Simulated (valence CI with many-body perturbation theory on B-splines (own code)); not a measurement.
Results of a calculation; reference values are marked as such.
# Sensitivity of CI+MBPT for Pa77+

Method: configuration interaction combined with many-body perturbation theory (CI+MBPT): four valence electrons over a frozen Dirac-Fock core [Ne], a basis of 6 s, 6 p, 5 d, 3 f, 1 g functions for each j, with the one-electron correlation potential Σ1 (screened to all orders), the two-electron term Σ2, the three-electron term Σ3, Breit, model QED; selected single and double excitations, second order for the rest, scaled by the run's own slope (own B-spline code, finite nucleus).

No measured spectrum was set against this ion. As an estimate, large intervals hold to a few tenths of a per cent, small ones and those within an open d or f shell to about a per cent.

The reference run has the lowest level (3s^2 3p1/2^2) J=0 and an ionisation energy of 11098.6 eV. Its largest variational space holds 9992 state functions.

Levels are named by their leading jj configuration (3d3/2^4 stands for four electrons in 3d with j = 3/2), which in mixed levels can hold well under half, so a name can repeat and another be missing.

Reference levels: (3s^2 3p1/2 3p3/2) J=1 7855160, (3s^2 3p1/2 3p3/2) J=2 7947140, (3s 3p1/2^2 3p3/2) J=2 9793220, (3s 3p1/2^2 3p3/2) J=1 10046100, (3s^2 3p1/2 3d3/2) J=2 10162800, (3s^2 3p1/2 3d3/2) J=1 10680800, (3s^2 3p1/2 3d5/2) J=2 12079200, (3s^2 3p1/2 3d5/2) J=3 12102200, (3s 3p1/2^2 3d3/2) J=1 12149900, (3s 3p1/2^2 3d3/2) J=2 12231500, (3s 3p1/2^2 3d5/2) J=3 14018100, (3s 3p1/2^2 3d5/2) J=2 14168500 cm⁻¹.

**Question.** Rank these changes by the mean size of the shift of these levels, smallest first.
A. cutoff of virtual states (hartree) 16562 → 43680; scale of Σ1 1 → 0; scale of Σ2 1 → 0; three-electron term on → off
B. selection threshold (hartree) 2e-08 → 1e-05; screening of Σ1 on → off
C. highest l with Σ1, explicit Σ2 and valence Breit (higher l get mean screening factors) 3 → 1

**Answer.** B (14 cm⁻¹), A (3700 cm⁻¹), C (31000 cm⁻¹).

Run times: 4 timed runs behind this took 8.2 to 13 s of wall time each, on one thread of Arm Neoverse V1. The hosts were shared, so the times are rough.
